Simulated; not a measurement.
Program: an electronic-structure code.

input.yaml

```yaml
crystal:
  periodic: [false, false, false]
  atoms:
    - { symbol: C, position_ang: [2.180608, -0.608001, 1.765063] }
    - { symbol: C, position_ang: [1.177864, 0.047046, 1.116941] }
    - { symbol: B, position_ang: [0.491348, -0.47359, -0.172809] }
    - { symbol: C, position_ang: [0.672948, -1.956275, -0.689176] }
    - { symbol: Si, position_ang: [-0.654871, 0.779713, -1.191033] }
    - { symbol: "N", position_ang: [-1.334207, 2.063483, -0.05323] }
    - { symbol: C, position_ang: [-2.643474, 2.0653, 0.039836] }
    - { symbol: H, position_ang: [2.556321, -1.589172, 1.420283] }
    - { symbol: H, position_ang: [2.688255, -0.193399, 2.657279] }
    - { symbol: H, position_ang: [0.884683, 1.033316, 1.530011] }
    - { symbol: H, position_ang: [1.434947, -2.546277, -0.149464] }
    - { symbol: H, position_ang: [-0.293543, -2.494509, -0.584334] }
    - { symbol: H, position_ang: [0.910497, -1.991154, -1.771025] }
    - { symbol: H, position_ang: [-1.73497, 0.13149, -1.940134] }
    - { symbol: H, position_ang: [0.145235, 1.53, -2.157391] }
    - { symbol: H, position_ang: [-3.366416, 1.393099, -0.49241] }
    - { symbol: H, position_ang: [-3.134224, 2.80843, 0.711694] }
basis:
  gaussian: { orbitals: STO-3G }
hamiltonian:
  xc: pbe
neb:
  order_check: false
  images: 5
  f_tol: 0.05
  max_iterations: 8
  max_displacement: 0.02
  optimiser: lbfgs
  final_atoms:
    - { symbol: C, position_ang: [2.180608, -0.608001, 1.765063] }
    - { symbol: C, position_ang: [1.177864, 0.047046, 1.116941] }
    - { symbol: B, position_ang: [0.491348, -0.47359, -0.172809] }
    - { symbol: C, position_ang: [0.672948, -1.956275, -0.689176] }
    - { symbol: Si, position_ang: [-0.654871, 0.779713, -1.191033] }
    - { symbol: "N", position_ang: [-1.334207, 2.063483, -0.05323] }
    - { symbol: C, position_ang: [-2.643474, 2.0653, 0.039836] }
    - { symbol: H, position_ang: [2.556321, -1.589172, 1.420283] }
    - { symbol: H, position_ang: [2.688255, -0.193399, 2.657279] }
    - { symbol: H, position_ang: [0.884683, 1.033316, 1.530011] }
    - { symbol: H, position_ang: [1.434947, -2.546277, -0.149464] }
    - { symbol: H, position_ang: [-0.293543, -2.494509, -0.584334] }
    - { symbol: H, position_ang: [0.910497, -1.991154, -1.771025] }
    - { symbol: H, position_ang: [-1.73497, 0.13149, -1.940134] }
    - { symbol: H, position_ang: [0.145235, 1.53, -2.157391] }
    - { symbol: H, position_ang: [-3.366416, 1.393099, -0.49241] }
    - { symbol: H, position_ang: [-3.134224, 2.80843, 0.711694] }
  initial_path: idpp
```

Command:

```bash
$ dft run input.yaml --threads 1 --pin off --max-ram 2048MiB --backend cpu --events-out ev --progress --plain --runs-dir out
```

Task: Does this input run?

Result: The input was rejected before any iteration.

```
Error: invalid value for `neb.final_atoms`: is identical to crystal.atoms — the two endpoints must differ for a path to exist
```

Run time: the PBE/STO-3G path search behind this (17 atoms in its input) lasted 0.04 s of wall time on one thread of Intel Xeon 6975P-C (Granite Rapids). The host was shared, and the program was a development build.
